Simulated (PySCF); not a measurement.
Constitutional and geometric isomers with formula CH6O2Si. Isolated molecules, 0 K electronic values unless said otherwise. One relaxed conformer stands for each flexible species; it need not be the lowest. Strings in code marks are SMILES.

Calculation: PBE-D3(BJ)/def2-TZVP // B3LYP-D3(BJ)/def2-TZVP in PySCF 2.14.0. All candidates: neutral, multiplicity 1. Excitations are Tamm–Dancoff values on a coarser integration grid. The basis has no diffuse functions, so Rydberg states are missing or too high.

| Property | Result |
|---|---|
| T1 excitation (TDA) | 6.21 eV |
| S1 excitation (TDA) | 6.47 eV |
| HOMO–LUMO gap | 6.35 eV |

Q: Say which member has these values.
(A) `OC(O)[SiH3]` (H–O–C–Si torsion 176°, Si–C–O–H torsion 58°)
(B) `C[SiH](O)O` (O–Si–O–H torsion 118°, O–Si–O–H torsion -51°)
(C) `OCO[SiH3]` (H–O–C–O torsion -66°, O–C–O–Si torsion -57°)
(D) `OC[SiH2]O`

A: C, `OCO[SiH3]` (H–O–C–O torsion -66°, O–C–O–Si torsion -57°). The others give `C[SiH](O)O` (O–Si–O–H torsion 118°, O–Si–O–H torsion -51°): 6.61 eV, 6.87 eV, 6.75 eV; `OC(O)[SiH3]` (H–O–C–Si torsion 176°, Si–C–O–H torsion 58°): 5.83 eV, 6.14 eV, 6.01 eV; `OC[SiH2]O`: 4.90 eV, 5.15 eV, 5.03 eV
